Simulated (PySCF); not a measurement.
Caution: the highest occupied level lies above zero, although the basis has diffuse functions. Self-interaction error often does this in anions; this run alone does not show whether the extra electron is bound.

**CHAlN, SMILES `[C-]#[N+][AlH-]` (charge -1, multiplicity 3)**

The numbers are results of B3LYP-D3(BJ)/def2-TZVPD run with PySCF, not measurements.

```yaml
highest_occupied_spin_orbital: 1.16 eV
total_energy: -335.9323 Ha
cost: very roughly 40 core-seconds
```

Bonds (Å): C1–N2 1.172, N2–Al3 1.884, Al3–H4 1.610. Bond angles (°): C1–N2–Al3 176.6, N2–Al3–H4 113.2.
Charge -1, spin multiplicity 3.
